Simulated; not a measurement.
Reaction (formal exchange of groups at a B–C bond): `[F][InH][CH2]BS` + `F/C=C(\F)Cl` → `F/C=C(\Cl)BS` + `F[CH2][InH][F]`

Computed with an electronic-structure code on PBE0-D4/def2-TZVP structures; ΔE is electronic, products minus reactants. CCSD(T)/CBS is the MP2 limit (def2-TZVPP, def2-QZVPP) plus CCSD(T) − MP2 in def2-TZVPP, frozen cores. Double bonds are as drawn, so ΔE can hold a change between cis and trans. DFT in def2-TZVPP. B3LYP here is the variant with VWN-RPA as its local correlation; programs differ in this. def2 core potentials past Kr. For In outer-core shells are correlated without core-valence functions, which leaves a few kJ/mol of doubt a bond. Each species was taken in one conformer, which may not be the lowest.

```
             level  ΔE (kcal/mol)  difference from CCSD(T)/CBS
            PBE-D4            3.5                         -1.1
         r2SCAN-D4            4.3                         -0.3
           PBE0-D4            4.0                         -0.6
          B3LYP-D4            1.3                         -3.3
           ωB97X-V            3.1                         -1.5
           ωB97M-V            3.8                         -0.8
            B2PLYP            1.9                         -2.7
               PBE            3.1                         -1.5
            r2SCAN            4.3                         -0.3
              PBE0            3.7                         -0.9
             B3LYP            0.7                         -3.9
     HF/def2-TZVPP           -0.6                         -5.2
    MP2/def2-TZVPP            4.7                          0.1
SCS-MP2/def2-TZVPP            3.3                         -1.3
   CCSD/def2-TZVPP            3.5                         -1.1
CCSD(T)/def2-TZVPP            4.1                         -0.5
     HF/def2-QZVPP           -0.6                         -5.2
    MP2/def2-QZVPP            5.1                          0.5
SCS-MP2/def2-QZVPP            3.6                         -1.0
      HF/CBS(def2)           -0.6                         -5.2
     MP2/CBS(def2)            5.3                          0.7
    CCSD/CBS(def2)            4.1                         -0.5
       CCSD(T)/CBS            4.6                            0
```

Largest T1 diagnostic among the species: 0.015.

In def2-TZVPP, CCSD(T) changes the Hartree–Fock value by +4.7 kcal/mol (the triples alone add +0.6 kcal/mol) and MP2 changes it by +5.4 kcal/mol.

CCSD(T)/CBS has its own doubt, a few kJ/mol and more with outer-core shells, so smaller differences from it don't rank the levels.

Wall times of runs on species here (6 to 10 atoms): PBE-D4/def2-TZVPP single point (4 runs), 0.85 to 3 s each; B3LYP-D4/def2-TZVPP single point (4 runs), 1.3 to 6 s each; wB97X-V/def2-TZVPP single point (4 runs), 2.2 to 9.5 s each; wB97M-V/def2-TZVPP single point (4 runs), 3 to 14 s each; PBE0-D4/def2-TZVP relaxation (4 runs), 9.5 to 74 s each; CCSD(T)/def2-TZVPP single point (4 runs), 21 s to 4.4 min each. They ran on 2 to 4 threads of Arm Neoverse V1 or Arm Neoverse V2 (where recorded). Some hosts were shared with other jobs. The program was a development build.
